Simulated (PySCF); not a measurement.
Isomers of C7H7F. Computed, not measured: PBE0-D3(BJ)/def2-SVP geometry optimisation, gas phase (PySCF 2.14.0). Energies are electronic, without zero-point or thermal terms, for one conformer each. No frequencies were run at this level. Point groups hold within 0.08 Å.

Question: Order them by energy at this level, lowest first, and give relative energies in kcal/mol.
A. `[CH:1]#[C:2][C@@H:3]1[CH:4]=[CH:5][C@H:6]([F:7])[CH2:8]1` with C2–C3–C4–C5 -139°, C4–C5–C6–F7 135°, C5–C6–C8–C3 -23°, C2–C3–C8–C6 147°
B. `C#C[C@@H]1C[C@]12C[C@@H]2F`
C. `c1(F)cccc(c1)C`

Answer: C (0.0), A (67.1), B (97.0).

As drawn, the lowest has an aromatic ring, which the highest lacks; the highest has a three-membered ring, a C≡C bond and a quaternary carbon, which the lowest lacks.

```json
{"SMILES": "Cc1cccc(F)c1", "E (Eh)": "-370.12731", "E rel (kcal/mol)": "0.0", "dipole (D)": "1.65", "point group": "–", "A, B, C (MHz)": "3663, 1764, 1200"}
{"SMILES": "C#C[C@@H]1C=C[C@H](F)C1", "E (Eh)": "-370.02031", "E rel (kcal/mol)": "67.1", "dipole (D)": "1.70", "point group": "C1", "A, B, C (MHz)": "4843, 1280, 1121"}
{"SMILES": "C#C[C@@H]1C[C@]12C[C@@H]2F", "E (Eh)": "-369.97274", "E rel (kcal/mol)": "97.0", "dipole (D)": "1.75", "point group": "C1", "A, B, C (MHz)": "3690, 1389, 1266"}
```

Run times: 3 timed runs behind this (PBE0-D3(BJ)/def2-SVP geometry optimisation; inputs of 15 atoms) took 42 to 75 s of wall time each, on one thread of Arm Neoverse V1 (where recorded). Some hosts were shared with other jobs.
